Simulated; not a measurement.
Isolated molecules relaxed with PBE0-D4/def2-TZVP; ΔE leaves out vibrations. CCSD(T)/CBS is the MP2 limit (def2-TZVPP, def2-QZVPP) plus CCSD(T) − MP2 in def2-TZVPP, frozen cores. This one scheme is used for every species. Functionals use def2-TZVPP. HSE06 is defined as in plane-wave codes.

Consider the redistribution: `BB1C=C1` + `BN(C)C` → `CB1C=C1` + `BN(B)C`.

`BB1C=C1`:

Z-matrix (Å, degrees):
```
B
B 1 1.627
H 1 1.198 2 121.7
H 1 1.198 2 121.7 3 -180.0
C 2 1.487 1 153.5 3 -90.0
C 2 1.487 1 153.5 3 90.0
H 5 1.081 2 154.5 1 -0.0
H 6 1.081 2 154.5 1 0.0
```

`BN(C)C`:

Cartesian coordinates in Å:
```
B 0.072 0.929 -1.276
N 0.009 0.115 -0.158
C -1.046 -0.847 0.068
C 0.991 0.140 0.903
H 0.984 1.699 -1.382
H -0.786 0.840 -2.107
H -0.638 -1.861 0.154
H -1.753 -0.822 -0.759
H -1.582 -0.627 0.999
H 1.468 -0.840 1.016
H 1.757 0.881 0.680
H 0.523 0.393 1.862
```

`CB1C=C1`:

Cartesian coordinates in Å:
```
C -0.752 -0.549 1.141
B 0.021 0.046 -0.065
C 0.334 0.150 -1.501
C 1.053 0.915 -0.658
H -0.197 -1.417 1.516
H -0.836 0.152 1.974
H -1.749 -0.903 0.872
H 0.272 -0.037 -2.565
H 1.852 1.643 -0.714
```

`BN(B)C`:

```xyz
11

B     0.032    0.438    1.439
N    -0.109   -0.009    0.101
B    -1.330   -0.579   -0.346
C     1.004    0.110   -0.842
H     1.072    0.916    1.792
H    -0.893    0.328    2.184
H    -1.419   -0.948   -1.483
H    -2.239   -0.678    0.419
H     1.292   -0.871   -1.224
H     1.866    0.559   -0.348
H     0.724    0.735   -1.692
```

```
             level  ΔE (eV)
        r2SCANh-D4    -1.57
               PBE    -1.46
             HSE06    -1.55
       HF/def2-SVP    -1.74
      MP2/def2-SVP    -1.71
     HF/def2-QZVPP    -1.72
SCS-MP2/def2-QZVPP    -1.67
    CCSD/CBS(def2)    -1.63
```

Q: What does CCSD(T)/CBS give? (Estimate.)

A: The calculation gave: -1.62 eV. The listed levels differ from it by 0.05, 0.16, 0.07, -0.12, -0.09, -0.10, -0.05, -0.01 eV.

Largest T1 diagnostic among the species: 0.013.

From r2SCAN to r2SCAN0 (25 % exact exchange), in def2-TZVPP and without D4, ΔE moves by −0.07 eV. Leaving LDA and LC-ωPBE aside and taking each functional with its dispersion term where it has one, the values, not all of them listed here, spread over 0.22 eV, from BHLYP-D4 to revPBE-D4.

CCSD(T)/CBS has its own doubt, a few kJ/mol and more with outer-core shells, so smaller differences from it don't rank the levels.

Wall-clock times of runs on species here (8 to 12 atoms): revPBE-D4/def2-TZVPP single point (4 runs), 1.4 to 4.9 s each on 2 threads; BHLYP-D4/def2-TZVPP single point (4 runs), 1.8 to 5.5 s each on 2 threads; PBE0-D4/def2-TZVPP single point (4 runs), 1.9 to 6 s each on 2 threads; MP2/def2-QZVPP single point (3 runs), 12 to 55 s each on 2 threads; CCSD(T)/def2-TZVPP single point (4 runs), 5.5 s to 3.8 min each on 2 threads, plus one NVIDIA H100 GPU for one of the runs; PBE0-D4/def2-TZVP vibrational analysis (4 runs), 63 s to 5 min each on 2 threads. They ran on various AMD EPYC, Arm Neoverse and Intel Xeon processors (where recorded). Some hosts and some GPUs were shared, so the times are rough. The program was a development build.
